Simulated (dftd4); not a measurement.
C7H7, charge +1, singlet, at a GFN2-xTB geometry (a state made from the parent by changing its charge); D4 for tpssh (dftd4).

Input for dftd4:
```
$ dftd4 mol.xyz --func tpssh --charge 1 --json dftd4.json --noedisp --property

# file mol.xyz
14

C      1.00775667    -0.50718919     0.64955833
C      1.57459594    -0.20790200    -0.44432636
C      0.28616887     0.67068807    -0.79474625
C     -0.86067672    -0.30333945    -1.09620792
C     -1.20690326    -0.89185840     0.03565808
C     -0.32488913    -0.28032693     1.14656518
C     -0.22362313     1.17909873     0.59808695
H      2.45556630    -0.34108755    -1.02824420
H      0.55776112     1.41929589    -1.53534718
H     -1.28266768    -0.41423195    -2.07663360
H     -1.95628694    -1.63288285     0.22907774
H     -0.58026956    -0.46558062     2.18081297
H      0.48561711     1.81115741     1.12981011
H     -1.19429584     1.66830475     0.53299621
```

The log (banner, timings and long lists left out):

```
                    ____  _____ _____     ____  _  _
      -------------|  _ \|  ___|_   _|---|  _ \| || |------------
     |             | | | | |_    | | ___ | | | | || |_           |
     |             | |_| |  _|   | ||___|| |_| |__   _|          |
     |             |____/|_|     |_|     |____/   |_|            |
     |             ===================================           |
     |            E. Caldeweyher, S. Ehlert & S. Grimme          |
     |          Mulliken Center for Theoretical Chemistry        |
     |                    University of Bonn                     |
      -----------------------------------------------------------

Rational (Becke-Johnson) damping: tpssh-D4-ATM
---------------------
  s6         1.0000
  s8         1.8590
  s9         1.0000
  a1         0.4429
  a2         4.6023
 alp        16.0000
--------------------

Atomic data, radii in Ångström:
------------------------------------------------------
   Z          R(cov)      r4/r2   hardness         EN
------------------------------------------------------
   6 C        1.0000     1.6431     0.4220     2.5500
   1 H        0.4267     1.0622     0.4726     2.2000
------------------------------------------------------

Atomic reference systems (in atomic units):
----------------------------------------------------------------------------
   Z        #      CN     q+Z       C6(AA)   #      CN     q+Z       C6(AA)
----------------------------------------------------------------------------
   6 C      1  0.0000  6.0000      49.3833   2  0.9189  5.8288      52.1688
            3  1.9079  5.8579      35.6972   4  2.8312  5.7775      35.8445
            5  3.7487  5.7435      28.6317   6  2.9183  5.8956      32.2504
            7  0.8556  6.2103      25.6194
   1 H      1  0.0000  1.0000       7.6362   2  0.8942  1.0000       3.0374
----------------------------------------------------------------------------

Atomic properties (in atomic units):
----------------------------------------------------------------------------
     #    Z              CN          q      C6(AA)        C8(AA)   alpha(0)
----------------------------------------------------------------------------
     1    6 C        2.8072     0.0365     28.6744      829.3131     8.7450
     2    6 C        2.8845    -0.0441     30.6715      887.0739     9.0507
     3    6 C        4.4674     0.0022     22.9250      663.0297     6.8854
     4    6 C        2.9717    -0.0590     31.0319      897.4964     9.1090
     5    6 C        2.9932    -0.0504     30.7946      890.6346     9.0747
     6    6 C        3.9995    -0.0069     23.1097      668.3730     6.9150
     7    6 C        4.1699    -0.0827     24.6293      712.3224     7.1371
     8    1 H        0.9269     0.1890      1.1559       13.9732     1.6812
     9    1 H        0.9248     0.1569      1.3460       16.2714     1.8143
    10    1 H        0.9263     0.1832      1.1880       14.3605     1.7044
    11    1 H        0.9264     0.1852      1.1764       14.2204     1.6961
    12    1 H        0.9255     0.1688      1.2712       15.3661     1.7631
    13    1 H        0.9247     0.1615      1.3165       15.9140     1.7943
    14    1 H        0.9247     0.1596      1.3284       16.0580     1.8024
----------------------------------------------------------------------------

Molecular properties (in atomic units):
----------------------------------------
 molecular C6                1967.7776
 molecular C8               50032.8955
----------------------------------------

Dispersion energy:      -1.5510457466198E-02 Eh

[Info] JSON dump of results written to 'dftd4.json'
```
